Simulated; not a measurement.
Task: Charge is removed step by step from the 6s down level of the curium ion Cm2+, starting from [Xe] 4f14 5d10 5f8 6s(up 1, down 1) 6p6. All-electron calculation, scalar-relativistic Kohn-Sham, BLYP, spin-polarised, spherical densities, point nucleus; open shells are filled with parallel spins first (spin-orbit coupling, left out, can overturn this in heavy ions). Program: a radial shooting solver on a logarithmic mesh with Libxc functionals. At the starting occupation the eigenvalue is -64.514 eV. Estimate the energy to remove one whole electron from this level, the eigenvalue at the end, and how far E(n) bends from a straight line.

Result: Delta-SCF 70.785 eV; final eigenvalue -77.374 eV; the deviation from the straight line is -1.609 eV at 0.5 electron removed, the largest on the grid computed. Slater's transition state (half an electron removed) gives 70.817 eV. Integrating minus the eigenvalue over the occupation (Janak's theorem) gives 70.859 eV. In this scalar-relativistic scheme the density is built from large components alone, so the theorem holds only approximately. The mean slope of the eigenvalue, de/dn, is 12.9 eV per electron.

Timing: 5 timed runs behind this took 0.28 to 0.3 s of wall time each (median 0.29 s), on one thread (processor not recorded).
